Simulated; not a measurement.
Values are calculated unless marked as measured or tabulated.
Isoelectronic series with 14 electrons, each ion in its NIST ground configuration. Code: a radial shooting solver on a logarithmic mesh with Libxc functionals. Model: scalar-relativistic Kohn-Sham, LDA (Slater exchange, Perdew-Wang correlation), spin-polarised, spherical densities, point nucleus; open shells are filled with parallel spins first (spin-orbit coupling, left out, can overturn this in heavy ions). Total energies (hartree) and mean radii <r> (bohr) (* marks an orbital that is empty in some or all of the ions):

[
 {"ion": "Hg66+", "configuration": "[Ne] 3s2 3p2", "E (hartree)": "-14345.6386", "3d down*": "0.1458", "3d up*": "0.1459", "3p down*": "0.1651", "3p up": "0.1651", "3s down": "0.1671", "3s up": "0.1670", "2p down": "0.06238"},
 {"ion": "At71+", "configuration": "[Ne] 3s2 3p2", "E (hartree)": "-16466.7768", "3d down*": "0.1358", "3d up*": "0.1359", "3p down*": "0.1534", "3p up": "0.1533", "3s down": "0.1541", "3s up": "0.1540", "2p down": "0.05800"},
 {"ion": "Th76+", "configuration": "[Ne] 3s2 3p2", "E (hartree)": "-18787.7291", "3d down*": "0.1270", "3d up*": "0.1270", "3p down*": "0.1430", "3p up": "0.1429", "3s down": "0.1424", "3s up": "0.1423", "2p down": "0.05411"},
 {"ion": "Am81+", "configuration": "[Ne] 3s2 3p2", "E (hartree)": "-21328.7796", "3d down*": "0.1192", "3d up*": "0.1192", "3p down*": "0.1337", "3p up": "0.1337", "3s down": "0.1318", "3s up": "0.1318", "2p down": "0.05062"},
 {"ion": "Fm86+", "configuration": "[Ne] 3s2 3p2", "E (hartree)": "-24116.0484", "3d down*": "0.1122", "3d up*": "0.1123", "3p down*": "0.1254", "3p up": "0.1254", "3s down": "0.1221", "3s up": "0.1221", "2p down": "0.04748"},
 {"ion": "Db91+", "configuration": "[Ne] 3s2 3p2", "E (hartree)": "-27184.2360", "3d down*": "0.1060", "3d up*": "0.1060", "3p down*": "0.1180", "3p up": "0.1179", "3s down": "0.1131", "3s up": "0.1131", "2p down": "0.04462"},
 {"ion": "Ds96+", "configuration": "[Ne] 3s2 3p2", "E (hartree)": "-30581.3720", "3d down*": "0.1003", "3d up*": "0.1004", "3p down*": "0.1111", "3p up": "0.1111", "3s down": "0.1047", "3s up": "0.1047", "2p down": "0.04202"}
]

Run times: 7 timed runs behind this took 0.12 to 3.1 s of wall time each (median 0.13 s), on one thread of Arm Neoverse V2. The hosts were shared with other jobs.
